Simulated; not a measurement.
Reactions of C₂H₁₀B₂Si (`BB(C)C[SiH3]`).

Program: an electronic-structure code. Geometries: PBE0-D4/def2-TZVP. ΔE: electronic, gas phase. CBS: MP2 limit from def2 TZ/QZ plus the TZ coupled-cluster correction, frozen cores. This one scheme is used for every species, atoms too. Open shells (•) are unrestricted, without spin–orbit coupling. Spin–orbit coupling would lower the free atoms: a little for B, C, Si. Elements past krypton have def2 core potentials. For Ga, I outer-core shells are correlated without core-valence functions, so the limit isn't a true one: a few kJ/mol of doubt a bond, and 10 to 20 or more in all where bonds break to atoms. Scalar relativity is left out up to krypton. Each species was taken in one conformer, which may not be the lowest.

```csv
reaction,CCSD/CBS(def2) (kJ/mol),CCSD(T)/CBS(def2) (kJ/mol)
`BB(C)C[SiH3]` + `CNN` → `CN(C)N` + `BBC[SiH3]`,55,54
`BB(C)C[SiH3]` + `C=COC` → `C=C([SiH3])OC` + `BB(C)C`,18,18
`BB(C)C[SiH3]` + `CC(=N)CI` → `N=C([SiH3])CI` + `BB(C)CC`,59,59
`BB(C)C[SiH3]` + CH₃OH → `BB(C)OC` + `C[SiH3]`,-116,-116
`BB(C)C[SiH3]` → 2 B• + 2 C• + 10 H• + Si•,5273,5322
`BB(C)C[SiH3]` + H₂S → `CB(S)C[SiH3]` + BH₃,-98,-100
`BB(C)C[SiH3]` + H₂ → `BB(C)C` + SiH₄,-14,-9
`BB(C)C[SiH3]` → `BB(C)C` + `[SiH2]`,242,247
`BB(C)C[SiH3]` + `[OH][GaH][F]` → `[F][GaH][O][SiH3]` + `BB(C)C`,-97,-92
`BB(C)C[SiH3]` + `OCBF` → `OC([SiH3])BF` + `BB(C)C`,22,22
```

Largest T1 diagnostic: 0.015, for `[OH][GaH][F]`.

Wall times of runs on species here (2 to 15 atoms): PBE0-D4/def2-TZVP relaxation (23 runs), 0.15 to 86 s each on 2 to 4 threads, plus one NVIDIA H100 GPU for 2 of the runs; PBE0-D4/def2-TZVP vibrational analysis (14 runs), 0.15 s to 3.5 min each on 2 to 4 threads, plus one NVIDIA H100 GPU for one of the runs. They ran on various AMD EPYC and Arm Neoverse processors (where recorded). Some hosts and some GPUs were shared, and the program was a development build.
